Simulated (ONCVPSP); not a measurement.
## Logarithmic derivatives: fermium (Fm), ONCV

ONCVPSP 4.0.1 input, shortened (lines: element, Z, core and valence counts, functional; n l f; lmax; l rc ep ncon nbas qcut; lloc lpopt rc5 dvloc0; l nproj debl; icmod fcfact rcfact), PBE, scalar-relativistic:

```
  Fm 100.00   13    5        4      upf
    1    0    2.00
    2    0    2.00
    2    1    6.00
    3    0    2.00
    3    1    6.00
    3    2   10.00
    4    0    2.00
    4    1    6.00
    4    2   10.00
    4    3   14.00
    5    0    2.00
    5    1    6.00
    5    2   10.00
    5    3   11.50
    6    0    2.00
    6    1    6.00
    6    2    0.50
    7    0    2.00
    3
    0    2.25    0.00    4    8    4.70
    1    1.65    0.00    4    8    5.10
    2    3.50    0.00    4    9    4.10
    3    1.35    0.00    3    8   14.30
    4    5    1.30    3.00
    0    2    0.70
    1    2    2.70
    2    2    1.80
    3    2    0.60
    1    0.15    0.00
```

The phase is arctan(r·R′/R) of the radial function R(r), unwrapped; energies in Ha, scanned from -4 to 5 Ha. A pole is an energy at which the radial function vanishes at the test radius. The pseudo phase is shifted by a multiple of π to meet the all-electron one at the reference energy, and phase errors are pseudo minus all-electron; the curves can meet again beyond the range given. Levels narrower than the energy grid can be missing from the lists of poles.

Task: For each channel, where are the poles, and over which energies does the pseudopotential scatter like the atom?

Result:

```
channel  radius (bohr)  reference energy (Ha)  poles, all-electron      poles, pseudo  unbroken range about the reference energy with phases within 0.05 rad  phase error 1 Ha above the reference energy (rad)
      s           2.29                  -0.17          -2.18, 2.96  -2.18, 0.78, 3.07                                                              below 0.6                                             -2.923
      p           1.68                  -0.98                 1.18               1.18                                                              below 4.7                                             -0.000
      d           3.55                  -0.04     0.19, 2.00, 4.98   0.19, 2.00, 2.25                                                              below 2.2                                             +0.003
      f           1.37                  -0.27                 0.94               0.94                                                        the whole range                                             -0.000
```

Note: no bound ghost flagged; GHOST(+) flagged for s at 21.3 eV, d at 60.3 eV, p at 187.7 eV.

Phases in the p channel:

| E (Ha) | all-electron | pseudo |
| --- | --- | --- |
| -3.98 | 1.171 | 1.170 |
| -3.74 | 1.137 | 1.135 |
| -3.50 | 1.094 | 1.092 |
| -3.26 | 1.039 | 1.038 |
| -3.02 | 0.966 | 0.965 |
| -2.78 | 0.867 | 0.866 |
| -2.54 | 0.726 | 0.724 |
| -2.30 | 0.518 | 0.516 |
| -2.06 | 0.217 | 0.216 |
| -1.82 | -0.165 | -0.166 |
| -1.58 | -0.542 | -0.543 |
| -1.34 | -0.833 | -0.833 |
| -1.10 | -1.034 | -1.034 |
| -0.86 | -1.171 | -1.171 |
| -0.62 | -1.268 | -1.268 |
| -0.38 | -1.340 | -1.340 |
| -0.14 | -1.396 | -1.396 |
| 0.10 | -1.440 | -1.440 |
| 0.34 | -1.477 | -1.477 |
| 0.58 | -1.508 | -1.508 |
| 0.82 | -1.535 | -1.535 |
| 1.06 | -1.559 | -1.559 |
| 1.30 | -1.581 | -1.581 |
| 1.54 | -1.602 | -1.602 |
| 1.78 | -1.622 | -1.622 |
| 2.02 | -1.641 | -1.641 |
| 2.26 | -1.661 | -1.661 |
| 2.50 | -1.681 | -1.681 |
| 2.74 | -1.702 | -1.702 |
| 2.98 | -1.724 | -1.724 |
| 3.22 | -1.748 | -1.749 |
| 3.46 | -1.775 | -1.778 |
| 3.70 | -1.806 | -1.811 |
| 3.94 | -1.843 | -1.851 |
| 4.18 | -1.888 | -1.901 |
| 4.42 | -1.945 | -1.968 |
| 4.66 | -2.019 | -2.063 |
| 4.90 | -2.120 | -2.210 |

Time and hardware: the ONCVPSP run behind this took 13 s of wall time on one thread (processor not recorded).
